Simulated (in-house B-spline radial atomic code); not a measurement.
## Ionising Fm30+ with different functionals

Computed with a B-spline radial code for spherical atoms: scalar-relativistic (spin-free X2C) Hamiltonian, Fermi nucleus of rms radius 5.88517 fm, spin-polarised at highest spin, spherical fractional occupations for the functionals. The ionisation energy is the difference of two self-consistent energies, [Xe] 4f14 5d2 → [Xe] 4f14 5d1, without Breit or QED terms; ε is the level of the shell that loses the electron (its least bound occupied spin orbital). There is no spin-orbit coupling in this Hamiltonian.

Hybrids are left out here: with spherical fractional occupations of an open shell their exact exchange keeps a self-interaction that integer-occupation calculations don't have.

| method | rung | ΔSCF (eV) | -ε(5d) (eV) |
| --- | --- | --- | --- |
| BLYP | GGA | 899.40 | 881.97 |
| PBE | GGA | 899.54 | 882.17 |
| RPBE | GGA | ? | ? |
| PW91 | GGA | ? | ? |
| SCAN | meta-GGA | 899.57 | 882.47 |

What does PW91 give?

ΔSCF 899.74 eV, and -ε(5d) = 882.35 eV.

What does RPBE give?

ΔSCF 899.50 eV, and -ε(5d) = 882.16 eV.

How do they compare with the NIST value?

NIST lists 909 eV ± 4 (tabulated theory, ground level to ground level). Errors run from -9.60 to -9.26 eV. The correlated functionals all miss on the same side by more than they spread, so the cause is common to them (spin-orbit coupling, Breit-QED terms, multiplet and fine-structure energies, or a listed next ion that isn't the cheapest removal here) and closeness doesn't rank the functionals.

Cost: 5 timed runs behind this needed 0.31 to 0.47 s of wall time each (median 0.36 s), on one thread (processor not recorded).
